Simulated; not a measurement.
The numbers below are computed, except where a source is named.
A nucleus of charge 96.4 with 95 electrons, configuration [Rn] 5f9.

Level of theory: scalar-relativistic Kohn-Sham, r2SCAN, spin-polarised, spherical densities, finite nucleus; open shells are filled with parallel spins first (spin-orbit coupling, left out, can overturn this in heavy ions); meta-GGA in the generalised Kohn-Sham scheme; Fermi nuclear charge, rms radius 5.82 fm (estimated from 0.836 A^(1/3) + 0.57 fm) (a radial shooting solver on a logarithmic mesh with Libxc functionals).

Energy parts (eV):
part                       energy
total                  -858258.61
kinetic                1029118.72
electron-nucleus      -2190286.16
Hartree                 316904.47
exchange-correlation    -13995.63

Orbitals (lengths in bohr, moments of r in powers of bohr; <r^-3> diverges for s and p1/2):
orbital,occ.,eigenvalue (eV),<r^-3>,<r^2>
1s up,1,-130181.2,-,0.0002289
1s down,1,-130181.3,-,0.0002289
2s up,1,-24828.72,-,0.003396
2s down,1,-24828.73,-,0.003396
2p up,3,-20280.41,58120,0.003117
2p down,3,-20280.41,58120,0.003117
3s up,1,-6382.101,-,0.02174
3s down,1,-6381.291,-,0.02174
3p up,3,-5129.401,14390,0.02377
3p down,3,-5128.547,14390,0.02377
3d up,5,-4115.064,1525,0.01990
3d down,5,-4114.416,1525,0.01990
4s up,1,-1682.180,-,0.09929
4s down,1,-1681.808,-,0.09933
4p up,3,-1272.388,3882,0.1172
4p down,3,-1272.159,3878,0.1172
4d up,5,-884.4281,378.9,0.1273
4d down,5,-884.1377,378.6,0.1273
4f up,7,-484.0029,86.15,0.1232
4f down,7,-483.3474,86.11,0.1231
5s up,1,-386.1483,-,0.4178
5s down,1,-383.8975,-,0.4154
5p up,3,-257.7095,947.8,0.5340
5p down,3,-254.5414,959.2,0.5305
5d up,5,-127.8836,77.14,0.7308
5d down,5,-124.0039,78.12,0.7275
5f up,7,-10.8703,8.212,2.043
5f down,2,-7.3264,7.695,2.474
6s up,1,-62.2207,-,2.051
6s down,1,-59.0268,-,2.110
6p up,3,-32.1113,143.7,3.256
6p down,3,-30.0211,134.0,3.398

The highest occupied level is 5f down at -7.326 eV. Spin moment in Bohr magnetons: 5. The density falls to 0.001 e/bohr^3 at r = 3.78 bohr. The electron density at the nucleus is 9.994e+06 e/bohr^3 (large components only). The spin density at the nucleus is -7.7 e/bohr^3 (1s 0.1, 2s -1.3, 3s -26.3, 4s 34.0, 5s -106.5, 6s 92.3).

Time and hardware: the calculation behind this took 0.45 s on one thread (processor not recorded).
